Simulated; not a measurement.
The numbers below are computed, except where a source is named.
Md2+, configuration [Rn] 5f13.

Code: a radial shooting solver on a logarithmic mesh with Libxc functionals. Model: scalar-relativistic Kohn-Sham, revPBE, spin-polarised, spherical densities, finite nucleus; open shells are filled with parallel spins first (spin-orbit coupling, left out, can overturn this in heavy ions); Fermi nuclear charge, rms radius 5.89 fm (estimated from 0.836 A^(1/3) + 0.57 fm).

Energy parts (Ry):
| part | energy |
|---|---|
| total | -71216.7383 |
| kinetic | 87501.9704 |
| electron-nucleus | -183656.8185 |
| Hartree | 26060.6632 |
| exchange-correlation | -1122.5533 |

Orbitals (lengths in bohr, moments of r in powers of bohr; r(max) is where P^2 peaks; r(90%) holds 90 % of the orbital's charge):
[
 {"orbital": "1s up", "occ.": "1", "eigenvalue (Ry)": "-10747.51", "<r^2>": "0.0001987", "r(max)": "0.006775", "r(90%)": "0.0221", "<1/r>": "146.7"},
 {"orbital": "1s down", "occ.": "1", "eigenvalue (Ry)": "-10747.51", "<r^2>": "0.0001987", "r(max)": "0.006775", "r(90%)": "0.0221", "<1/r>": "146.7"},
 {"orbital": "2s up", "occ.": "1", "eigenvalue (Ry)": "-2086.263", "<r^2>": "0.002930", "r(max)": "0.04154", "r(90%)": "0.0777", "<1/r>": "34.66"},
 {"orbital": "2s down", "occ.": "1", "eigenvalue (Ry)": "-2086.263", "<r^2>": "0.002930", "r(max)": "0.04154", "r(90%)": "0.0777", "<1/r>": "34.66"},
 {"orbital": "2p up", "occ.": "3", "eigenvalue (Ry)": "-1669.255", "<r^2>": "0.002774", "r(max)": "0.03660", "r(90%)": "0.0779", "<1/r>": "27.27"},
 {"orbital": "2p down", "occ.": "3", "eigenvalue (Ry)": "-1669.254", "<r^2>": "0.002774", "r(max)": "0.03660", "r(90%)": "0.0779", "<1/r>": "27.27"},
 {"orbital": "3s up", "occ.": "1", "eigenvalue (Ry)": "-542.6503", "<r^2>": "0.01882", "r(max)": "0.1184", "r(90%)": "0.189", "<1/r>": "12.64"},
 {"orbital": "3s down", "occ.": "1", "eigenvalue (Ry)": "-542.6395", "<r^2>": "0.01882", "r(max)": "0.1184", "r(90%)": "0.189", "<1/r>": "12.64"},
 {"orbital": "3p up", "occ.": "3", "eigenvalue (Ry)": "-429.2900", "<r^2>": "0.02105", "r(max)": "0.1237", "r(90%)": "0.202", "<1/r>": "10.60"},
 {"orbital": "3p down", "occ.": "3", "eigenvalue (Ry)": "-429.2783", "<r^2>": "0.02105", "r(max)": "0.1237", "r(90%)": "0.202", "<1/r>": "10.60"},
 {"orbital": "3d up", "occ.": "5", "eigenvalue (Ry)": "-344.7761", "<r^2>": "0.01770", "r(max)": "0.1016", "r(90%)": "0.190", "<1/r>": "9.712"},
 {"orbital": "3d down", "occ.": "5", "eigenvalue (Ry)": "-344.7669", "<r^2>": "0.01770", "r(max)": "0.1016", "r(90%)": "0.190", "<1/r>": "9.713"},
 {"orbital": "4s up", "occ.": "1", "eigenvalue (Ry)": "-146.1029", "<r^2>": "0.08518", "r(max)": "0.2626", "r(90%)": "0.393", "<1/r>": "5.542"},
 {"orbital": "4s down", "occ.": "1", "eigenvalue (Ry)": "-146.0962", "<r^2>": "0.08519", "r(max)": "0.2626", "r(90%)": "0.393", "<1/r>": "5.542"},
 {"orbital": "4p up", "occ.": "3", "eigenvalue (Ry)": "-109.2194", "<r^2>": "0.1023", "r(max)": "0.2854", "r(90%)": "0.433", "<1/r>": "4.740"},
 {"orbital": "4p down", "occ.": "3", "eigenvalue (Ry)": "-109.2139", "<r^2>": "0.1023", "r(max)": "0.2854", "r(90%)": "0.433", "<1/r>": "4.740"},
 {"orbital": "4d up", "occ.": "5", "eigenvalue (Ry)": "-77.00852", "<r^2>": "0.1105", "r(max)": "0.2879", "r(90%)": "0.457", "<1/r>": "4.273"},
 {"orbital": "4d down", "occ.": "5", "eigenvalue (Ry)": "-77.00231", "<r^2>": "0.1105", "r(max)": "0.2879", "r(90%)": "0.457", "<1/r>": "4.273"},
 {"orbital": "4f up", "occ.": "7", "eigenvalue (Ry)": "-44.64459", "<r^2>": "0.1040", "r(max)": "0.2458", "r(90%)": "0.459", "<1/r>": "3.933"},
 {"orbital": "4f down", "occ.": "7", "eigenvalue (Ry)": "-44.63439", "<r^2>": "0.1040", "r(max)": "0.2458", "r(90%)": "0.459", "<1/r>": "3.933"},
 {"orbital": "5s up", "occ.": "1", "eigenvalue (Ry)": "-34.43816", "<r^2>": "0.3458", "r(max)": "0.5333", "r(90%)": "0.783", "<1/r>": "2.570"},
 {"orbital": "5s down", "occ.": "1", "eigenvalue (Ry)": "-34.40673", "<r^2>": "0.3456", "r(max)": "0.5332", "r(90%)": "0.783", "<1/r>": "2.571"},
 {"orbital": "5p up", "occ.": "3", "eigenvalue (Ry)": "-22.58602", "<r^2>": "0.4486", "r(max)": "0.5983", "r(90%)": "0.897", "<1/r>": "2.175"},
 {"orbital": "5p down", "occ.": "3", "eigenvalue (Ry)": "-22.54618", "<r^2>": "0.4483", "r(max)": "0.5982", "r(90%)": "0.897", "<1/r>": "2.176"},
 {"orbital": "5d up", "occ.": "5", "eigenvalue (Ry)": "-11.51573", "<r^2>": "0.6045", "r(max)": "0.6661", "r(90%)": "1.06", "<1/r>": "1.828"},
 {"orbital": "5d down", "occ.": "5", "eigenvalue (Ry)": "-11.47018", "<r^2>": "0.6043", "r(max)": "0.6659", "r(90%)": "1.06", "<1/r>": "1.829"},
 {"orbital": "5f up", "occ.": "7", "eigenvalue (Ry)": "-1.51004", "<r^2>": "1.424", "r(max)": "0.8041", "r(90%)": "1.73", "<1/r>": "1.251"},
 {"orbital": "5f down", "occ.": "6", "eigenvalue (Ry)": "-1.46736", "<r^2>": "1.442", "r(max)": "0.8040", "r(90%)": "1.74", "<1/r>": "1.248"},
 {"orbital": "6s up", "occ.": "1", "eigenvalue (Ry)": "-5.65134", "<r^2>": "1.687", "r(max)": "1.118", "r(90%)": "1.75", "<1/r>": "1.082"},
 {"orbital": "6s down", "occ.": "1", "eigenvalue (Ry)": "-5.61307", "<r^2>": "1.692", "r(max)": "1.119", "r(90%)": "1.75", "<1/r>": "1.080"},
 {"orbital": "6p up", "occ.": "3", "eigenvalue (Ry)": "-2.96263", "<r^2>": "2.780", "r(max)": "1.372", "r(90%)": "2.28", "<1/r>": "0.8217"},
 {"orbital": "6p down", "occ.": "3", "eigenvalue (Ry)": "-2.93672", "<r^2>": "2.796", "r(max)": "1.374", "r(90%)": "2.29", "<1/r>": "0.8190"}
]

The highest occupied level is 5f down at -19.964 eV. The density falls to 0.001 e/bohr^3 at r = 3.46 bohr. For comparison, the ionisation energy in NIST's Atomic Spectra Database is 24.3 eV (semi-empirical). In exact Kohn-Sham theory the highest level is minus the ionisation energy, but local and semilocal functionals leave it too shallow, through self-interaction and a potential that decays too fast; potentials with the right tail come closer.

Timing: the run behind this took 0.23 s of wall time on one thread (processor not recorded).
